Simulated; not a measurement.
Question: Charge is removed step by step from the 4d3/2 level of the zirconium ion Zr2+, starting from [Kr] 4d(3/2: 2, 5/2: 0). Method: Dirac Kohn-Sham, PBE, spin-unpolarised, spherical densities, point nucleus; computed with a radial shooting solver on a logarithmic mesh with Libxc functionals. At the starting occupation the eigenvalue is -17.354 eV. Estimate the energy to remove one whole electron from this level, the eigenvalue at the end, and how far E(n) bends from a straight line.

Answer: Delta-SCF 22.697 eV; final eigenvalue -28.291 eV; the deviation from the straight line is -1.368 eV at 0.5 electron removed, the largest on the grid computed. Slater's transition state (half an electron removed) gives 22.635 eV. Integrating minus the eigenvalue over the occupation (Janak's theorem) gives 22.697 eV. The mean slope of the eigenvalue, de/dn, is 10.9 eV per electron. Ionisation energy of Zr2+ in the NIST Atomic Spectra Database: 23.170 eV (semi-empirical).

Beside tabulated values, note that spin-unpolarised runs miss the spin-polarisation part of the exchange energy of open shells.

Run times: 9 timed runs behind this needed 0.12 to 0.14 s of wall time each (median 0.13 s), on one thread (processor not recorded).
